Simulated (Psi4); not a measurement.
C₂H₆NO, charge +1, singlet, at a GFN2-xTB geometry.

The Psi4 input:
```
memory 2 GB

molecule mol {
1 1
  O     0.419742    1.335988    0.185942
  C    -0.054338    0.283115    0.038637
  N     1.009591   -0.914244   -0.162186
  C    -1.419457   -0.234742    0.003078
  H     0.773244   -1.741228    0.398216
  H    -2.113387    0.595587   -0.125765
  H    -1.572434   -0.966171   -0.787665
  H    -1.656404   -0.714842    0.955158
  H     1.939820   -0.564677    0.109659
  H     1.046856   -1.187111   -1.152123
}

set basis 6-31g*
set reference rks

energy('m06-2x')
print_variables()
```

Task: What is the computed number of basis functions (M06-2X/6-31G* (Psi4))?

Result: 72

Task: What is the computed nuclear repulsion energy (M06-2X/6-31G*)?

Result: 128.0289 Eh

Task: Give the total energy at the level M06-2X/6-31G*.

Result: -209.4313 Eh
